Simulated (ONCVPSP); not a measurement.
## Cutoff test, rubidium, ONCV

```json
{
  "Element": "Rb",
  "Generator": "ONCVPSP 4.0.1",
  "Type": "optimised norm-conserving Vanderbilt (ONCV)",
  "Functional": "PBEsol",
  "Relativity": "scalar-relativistic",
  "Frozen core": "[Ar] 3d10",
  "Valence charge": "9",
  "Reference configuration": "4s2 4p6 4d0.5 5s0.5",
  "Partial waves": "4s+5s: rc 2.35 bohr, ncon 3, nbas 8, qcut 6.8 1/bohr, 2 projectors; 4p: rc 2.10 bohr, ncon 4, nbas 8, qcut 5.6 1/bohr, 2 projectors, debl 3.9 Ha; 4d: rc 4.00 bohr, ncon 3, nbas 8, qcut 2.4 1/bohr, 2 projectors, debl 3.9 Ha; f scattering state at 0.06 Ha: rc 3.75 bohr, ncon 4, nbas 8, qcut 2.9 1/bohr, 2 projectors, debl 0.9 Ha",
  "Local potential": "polynomial inside 1.60 bohr (lpopt 5, dvloc0 6 Ha)",
  "Core correction": "Teter function, fcfact 2.5, rcfact 1"
}
```

For each optimised wave give the share of its norm inside rc, the residual kinetic energy above qcut (Ha) and the cutoffs (Ha) for errors of 10, 1, 0.1 and 0.01 mHa per electron.

| wave | norm inside rc | residual KE | 10 mHa | 1 mHa | 0.1 mHa | 0.01 mHa |
| --- | --- | --- | --- | --- | --- | --- |
| 4s | 0.942 | 3.2e-09 | 8.5 | 12.1 | 15.0 | 17.3 |
| 5s | 0.039 | 3.5e-10 | 2.1 | 9.1 | 12.7 | 15.6 |
| 4p | 0.757 | 4.6e-06 | 4.8 | 6.4 | 11.0 | 14.5 |
| p projector 2 | 0.132 | 1.6e-04 | 6.9 | 10.7 | 19.4 | 56.4 |
| 4d | 0.146 | 2.1e-04 | 1.4 | 2.4 | 4.3 | 32.3 |
| d projector 2 | 0.166 | 4.3e-01 | 25.5 | 51.6 | not reached | not reached |
| f projector 1 | 0.003 | 3.4e-07 | 0.2 | 0.4 | 1.2 | 2.5 |
| f projector 2 | 0.280 | 7.2e-03 | 3.9 | 7.8 | 21.4 | 24.7 |

The occupied waves need 12 Ha and 15 Ha for 1 and 0.1 mHa. Rows with under 1 % of the norm inside rc give no meaningful cutoff. The cutoffs count occupied waves only; projector 2 of the d channel, the hardest unoccupied one, needs 52 Ha at the loose tolerance. Note: no bound ghost flagged; GHOST(+) flagged for d at 112.3 eV, d at 587.7 eV. 2 of 4 tests not solved or not reliable.

The ONCVPSP run behind this took 7.1 s of wall time on one thread (processor not recorded).
